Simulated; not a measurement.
A set of 12 reactions (isomerisation), with CCSD(T)/CBS values in kJ/mol:

```tsv
reaction	ΔE
`[OH][Al]1[CH2][CH]1[SiH3]` → `C=[C]([AlH2])[SiH2]O`	-22.9
`[SiH3][Ge]([Cl])([Cl])[Cl]` → `Cl[Si](Cl)(Cl)[GeH3]`	-66.1
`C/C=C/CC` → `C=CCCC`	8.4
`CS[Si]O` → `OC1[SiH2]S1`	172.2
`FC[O][ZnH]` → `O[CH2][Zn][F]`	-27.7
`NC1BN1` → `B1NCN1`	-148.8
`C=CC(=O)OC` → `C=C(C)C(=O)O`	-53.4
`C=[CH][AlH][OH]` → `O/C=[CH]\[AlH2]`	185.9
`CSB(N)F` → `CNB(F)S`	22.1
`C[Si](N)(N)N` → `NC(N)(N)[SiH3]`	398.1
`C[SiH2]B(F)F` → `BC(F)[SiH2]F`	248.8
`C1=[N][AlH][CH2][Se]1` → `[Se]=[C]1C[NH][AlH]1`	90.7
```

Program: an electronic-structure code. Geometries: PBE0-D4/def2-TZVP. ΔE: electronic, gas phase. CBS: MP2 limit from def2 TZ/QZ plus the TZ coupled-cluster correction, frozen cores. This one scheme is used for every species. Double bonds are as drawn, so ΔE can hold a change between cis and trans. DFT in def2-TZVPP. B3LYP here is the variant with VWN-RPA as its local correlation; programs differ in this. For Ge, Se outer-core shells are correlated without core-valence functions, which leaves a few kJ/mol of doubt a bond. Scalar relativity is left out up to krypton. Each species was taken in one conformer, which may not be the lowest. Close contacts that the SMILES don't draw, and that count in the energies: H···Al 1.90 Å in `[OH][Al]1[CH2][CH]1[SiH3]`.

**Question.** Give the mean, mean absolute and largest difference (level minus CCSD(T)/CBS, kJ/mol) for: PBE-D4, B2PLYP, r2SCAN, PBE0, B3LYP, HF/def2-TZVPP, MP2/def2-TZVPP, SCS-MP2/def2-TZVPP, CCSD/def2-TZVPP, CCSD(T)/def2-TZVPP, HF/def2-QZVPP, MP2/def2-QZVPP, SCS-MP2/def2-QZVPP, CCSD/CBS(def2). (Estimate.)

**Answer.** The program gave:
```tsv
level	mean	mean absolute	largest
PBE-D4	-1.3	11.4	-33.7
B2PLYP	1.9	4.4	11.5
r2SCAN	2.3	8.3	20.9
PBE0	0.1	9.2	-23.1
B3LYP	1.1	7.4	15.1
HF/def2-TZVPP	1.4	15.9	-64.9
MP2/def2-TZVPP	2.7	4.5	10.4
SCS-MP2/def2-TZVPP	1.2	3.7	12.3
CCSD/def2-TZVPP	1.6	4.7	13.2
CCSD(T)/def2-TZVPP	1.3	4.5	12.7
HF/def2-QZVPP	1.1	15.8	-65.2
MP2/def2-QZVPP	1.8	4.8	12.8
SCS-MP2/def2-QZVPP	0.5	2.8	6.1
CCSD/CBS(def2)	0.3	2.0	-6.0
```

The largest T1 diagnostic in the set is 0.017, for `[Se]=[C]1C[NH][AlH]1` (customary mark 0.02).

CCSD(T)/CBS is a level of theory with its own doubt, and the functionals carry their triple-zeta basis error, so these figures describe this set and don't rank the functionals.

Wall-clock times of runs on species here (7 to 15 atoms): PBE-D4/def2-TZVPP single point (24 runs), 1.4 to 17 s each on 2 to 4 threads; CCSD(T)/def2-QZVPP single point (2 runs), 14 to 31 s each on one NVIDIA H100 GPU, with 2 threads; PBE0-D4/def2-TZVP relaxation (24 runs), 11 s to 2.8 min each on 2 to 4 threads, plus one NVIDIA H100 GPU for one of the runs; PBE0-D4/def2-TZVP vibrational analysis (13 runs), 55 s to 6.6 min each on 2 to 4 threads. They ran on various AMD EPYC, Arm Neoverse and Intel Xeon processors (where recorded). Some hosts and some GPUs were shared, so the times are rough. The program was a development build.
